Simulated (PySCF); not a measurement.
Members of one series of related molecules.

All values: PBE0/pcSseg-1 (PySCF) at GFN2-xTB geometries, gas phase, one conformer each.

(1) Rank by the lowest IAO charge on any atom, highest value first.
A. `CC(=O)/C(=C/O[SiH3])[C@@H](C)Cl`
B. `C[C@@H](Cl)/C(C=O)=C/O[SiH3]`
C. `[SiH3]O/C=C(/[C@H](C)Cl)C[SiH3]`

(2) Rank by HOMO energy, lowest first.
A. `C[C@@H](Cl)/C=C\O[SiH3]`
B. `C[C@H](Cl)/C(=C/O[SiH3])O[SiH3]`
C. `O([SiH3])/C=C(/C(Cl)Cl)[C@H](C)Cl`
D. `Cl[C@H](C)/C(C(C)=O)=C\O[SiH3]`
E. `C[C@H](Cl)/C(=C/O[SiH3])C[SiH3]`

## Answers

(1) B (-0.509 e), A (-0.554 e), C (-0.578 e).

(2) D (-7.27 eV), C (-7.10 eV), A (-6.92 eV), E (-6.76 eV), B (-6.40 eV).

All values together:

```csv
SMILES,change,formula,μ (D),HOMO (eV),LUMO (eV),lowest IAO charge (e),highest IAO charge (e),lowest Hirshfeld charge (e),highest Hirshfeld charge (e)
C[C@@H](Cl)/C=C\O[SiH3],parent,C4H9ClOSi,3.03,-6.92,-0.10,-0.588 (O),+0.881 (Si),-0.185 (O),+0.403 (Si)
C[C@H](Cl)/C(=C\O[SiH3])CO,H on C replaced by CH2OH,C5H11ClO2Si,2.13,-6.77,-0.12,-0.588 (O),+0.881 (Si),-0.221 (O),+0.402 (Si)
C[C@H](Cl)/C(=C/O[SiH3])C[SiH3],H on C replaced by CH2SiH3,C5H13ClOSi2,3.32,-6.76,-0.07,-0.578 (O),+0.873 (Si),-0.162 (C),+0.404 (Si)
C[C@@H](Cl)/C(C=O)=C/O[SiH3],H on C replaced by CHO,C5H9ClO2Si,2.31,-7.34,-2.13,-0.509 (O),+0.865 (Si),-0.190 (O),+0.366 (Si)
C[C@H](Cl)/C(=C\O[SiH3])C(Cl)Cl,H on C replaced by CHCl2,C5H9Cl3OSi,3.51,-7.10,-0.84,-0.572 (O),+0.878 (Si),-0.175 (O),+0.413 (Si)
C[C@H](Cl)/C(=C\O[SiH3])C1CC1,H on C replaced by cPr,C7H13ClOSi,2.80,-6.33,-0.02,-0.591 (O),+0.880 (Si),-0.188 (O),+0.398 (Si)
CC(=O)/C(=C/O[SiH3])[C@@H](C)Cl,H on C replaced by COCH3,C6H11ClO2Si,4.98,-7.27,-1.51,-0.554 (O),+0.878 (Si),-0.231 (O),+0.412 (Si)
C[C@H](Cl)/C(=C/O[SiH3])O[SiH3],H on C replaced by OSiH3,C4H11ClO2Si2,1.62,-6.40,-0.21,-0.592 (O),+0.869 (Si),-0.194 (O),+0.369 (Si)
C=C(C)/C(=C/O[SiH3])[C@@H](C)Cl,H on C replaced by isopropenyl,C7H13ClOSi,3.21,-6.36,-0.66,-0.581 (O),+0.880 (Si),-0.179 (O),+0.404 (Si)
```

Conformers: `[CH3:1][C@@H:2]([Cl:3])/[CH:4]=[CH:5]\[O:6][SiH3:7]` with C1–C2–C4–C5 132°, C4–C5–O6–Si7 176°; `[CH3:1][C@H:2]([Cl:3])/[C:4](=[CH:5]\[O:6][SiH3:7])[CH2:8][OH:9]` with C1–C2–C4–C5 -127°, C4–C5–O6–Si7 -179°, C2–C4–C8–O9 161°, C4–C8–O9–H -63°; `[CH3:1][C@H:2]([Cl:3])/[C:4](=[CH:5]/[O:6][SiH3:7])[CH2:8][SiH3:9]` with C1–C2–C4–C5 -129°, C4–C5–O6–Si7 -173°, C2–C4–C8–Si9 151°; `[CH3:1][C@@H:2]([Cl:3])/[C:4]([CH:5]=[O:6])=[CH:7]/[O:8][SiH3:9]` with C1–C2–C4–C5 114°, C2–C4–C5–O6 -178°, C4–C7–O8–Si9 -3°; `[CH3:1][C@H:2]([Cl:3])/[C:4](=[CH:5]\[O:6][SiH3:7])[CH:8]([Cl:9])[Cl:10]` with C1–C2–C4–C5 -116°, C4–C5–O6–Si7 -176°, C2–C4–C8–Cl9 138°; `[CH3:1][C@H:2]([Cl:3])/[C:4](=[CH:5]\[O:6][SiH3:7])[CH:8]1[CH2:9][CH2:10]1` with C1–C2–C4–C5 -115°, C4–C5–O6–Si7 179°, C2–C4–C8–C9 -138°; `[CH3:1][C:2](=[O:3])/[C:4](=[CH:5]/[O:6][SiH3:7])[C@@H:8]([CH3:9])[Cl:10]` with C1–C2–C4–C5 -3°, C4–C5–O6–Si7 -157°, C2–C4–C8–C9 117°; `[CH3:1][C@H:2]([Cl:3])/[C:4](=[CH:5]/[O:6][SiH3:7])[O:8][SiH3:9]` with C1–C2–C4–C5 15°, C4–C5–O6–Si7 1°, C2–C4–O8–Si9 -32°; `[CH2:1]=[C:2]([CH3:3])/[C:4](=[CH:5]/[O:6][SiH3:7])[C@@H:8]([CH3:9])[Cl:10]` with C1–C2–C4–C5 148°, C4–C5–O6–Si7 175°, C2–C4–C8–C9 -46°.

Give the shifts from the parent, `C[C@@H](Cl)/C=C\O[SiH3]`.

| SMILES | change in μ (D) | change in HOMO (eV) | change in LUMO (eV) |
| --- | --- | --- | --- |
| C[C@H](Cl)/C(=C\O[SiH3])CO | -0.90 | +0.15 | -0.02 |
| C[C@H](Cl)/C(=C/O[SiH3])C[SiH3] | +0.29 | +0.16 | +0.03 |
| C[C@@H](Cl)/C(C=O)=C/O[SiH3] | -0.72 | -0.42 | -2.03 |
| C[C@H](Cl)/C(=C\O[SiH3])C(Cl)Cl | +0.48 | -0.18 | -0.74 |
| C[C@H](Cl)/C(=C\O[SiH3])C1CC1 | -0.23 | +0.59 | +0.08 |
| CC(=O)/C(=C/O[SiH3])[C@@H](C)Cl | +1.95 | -0.35 | -1.41 |
| C[C@H](Cl)/C(=C/O[SiH3])O[SiH3] | -1.41 | +0.52 | -0.11 |
| C=C(C)/C(=C/O[SiH3])[C@@H](C)Cl | +0.18 | +0.56 | -0.56 |

Timing: 9 timed runs behind this (PBE0/pcSseg-1 NMR shielding; inputs of 16 to 23 atoms) took 46 s to 2.8 min of wall time each (median 90 s), on one thread of various Arm Neoverse and Intel Xeon processors. The hosts were shared with other jobs, which can slow a run.
